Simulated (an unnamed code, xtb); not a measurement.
Relative energy of two structures of GeH4MgSi

Structure I is a singlet given by its coordinates and structure II is a singlet given by its coordinates. Both are isolated molecules in the gas phase, relaxed with r2SCAN-D4/def2-SVP.

I (Å):

```json
{"atom": "Ge", "x (Å)": "-1.4002", "y (Å)": "1.2447", "z (Å)": "-0.9642"}
{"atom": "Mg", "x (Å)": "-2.0921", "y (Å)": "-0.8930", "z (Å)": "0.5095"}
{"atom": "Si", "x (Å)": "-0.7293", "y (Å)": "1.5481", "z (Å)": "1.2029"}
{"atom": "H", "x (Å)": "-2.6735", "y (Å)": "-2.4353", "z (Å)": "0.9198"}
{"atom": "H", "x (Å)": "0.1963", "y (Å)": "0.7287", "z (Å)": "2.0655"}
{"atom": "H", "x (Å)": "-1.1675", "y (Å)": "2.7235", "z (Å)": "2.0180"}
{"atom": "H", "x (Å)": "-0.6026", "y (Å)": "-0.2042", "z (Å)": "-0.8472"}
```

Close contacts (Å): Ge1–Mg2 2.69, Ge1–Si3 2.29, Mg2–Si3 2.88, Ge1–H7 1.66, Mg2–H4 1.70, Mg2–H7 2.13, Si3–H5 1.51, Si3–H6 1.50.

II (Å):

```xyz
7

Ge   -0.2336    1.5228   -0.1874
Mg   -2.6221    1.8203   -1.0403
Si   -1.1985    0.0138    1.5089
H    -1.7664    0.7641    2.6778
H    -0.0401   -0.7801    2.0466
H    -2.2364   -1.0039    1.1252
H    -0.4021    0.3624   -1.2948
```

Close contacts (Å): Ge1–Mg2 2.55, Ge1–Si3 2.47, Ge1–H7 1.61, Si3–H4 1.50, Si3–H5 1.50, Si3–H6 1.50.

Energies in hartree; the thermal terms are from r2SCAN-D4/def2-SVP harmonic frequencies (ideal gas, rigid rotor, one conformer each, 298.15 K, 1 atm) and include the zero-point energy:

```
                                I            II
E, CCSD(T)/def2-TZVP  −2566.817119  −2566.830217
   zero-point energy      0.028269      0.031078
        H(298 K) − E      0.035726      0.038513
        G(298 K) − E     −0.002443     −0.000342
```

**Question.** Work out ΔE, ΔE₀, ΔH and ΔG for I → II in kcal/mol (1 Eh = 627.51 kcal/mol) and the equilibrium ratio [II]/[I].

**Answer.** 1. ΔE = −2566.830217 − (−2566.817119) = −0.013098 Eh = −8.22 kcal/mol.
2. ΔE₀ = ΔE + ΔZPE = −0.013098 + (+0.002809) Eh = −6.46 kcal/mol.
3. ΔH = ΔE + (+0.002787) Eh = −6.47 kcal/mol.
4. ΔG = ΔE + (+0.002101) Eh = −6.90 kcal/mol, so ΔS = (ΔH − ΔG)/T = +6.0 J/(mol K).
5. kT = 0.9442 mEh, so K = [II]/[I] = exp(−ΔG/kT) = exp(+11.65) ≈ 1.1 × 10^5.

Structure II is favoured at this temperature. An error of 1 kcal/mol in ΔG would change K by a factor of 5.4. Mirror images and further conformers aren't counted.

Other levels gave ΔE = −5.3 (r2SCAN-D4/def2-SVP); −8.2 (HF/def2-TZVP); −7.8 (MP2/def2-TZVP) kcal/mol. The correlated steps freeze 15 core orbitals; the filled d shell of Ge is correlated; the last core shell of Mg is correlated, in a basis made for valence electrons. Programs: unnamed code.

The unnamed code was a development build.
